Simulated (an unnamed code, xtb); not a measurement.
One start relaxed at several levels (xtb for GFN2-xTB, else the unnamed code in def2-TZVP with def2 ECPs; the unnamed code runs restricted): InI3 (intended: SMILES [I][In]([I])[I]), all coordinates scaled by 1.25.

```xyz
4

In     0.0002     0.0002     0.0005
I      0.0744     1.6010    -2.9729
I      2.3584     0.6518     2.3290
I     -2.4331    -2.2530     0.6435
```
Charge 0, spin multiplicity 1.

Bonds are judged by distance (1.2 times the sum of covalent radii, 1.32 for bridging hydrogen, 1.5 where pieces are held stiffly; atoms across a flat four-ring of two O, N, S or halogen bridges, and doubly bridged s-block atoms, are not joined).

```tsv
level	first stationary point	lowering from it (kcal/mol)	final structure	point group	I–In bonds (Å)	lowest mode (cm⁻¹)	rough cost (core-s, shared machine)
GFN2-xTB	minimum	0.0	same bonds	D3h	2.702	46	-
PBE-D3(BJ)	minimum	0.0	same bonds	D3h	2.665	44	100
PBE0-D3(BJ)	minimum	0.0	same bonds	D3h	2.638	46	300
```
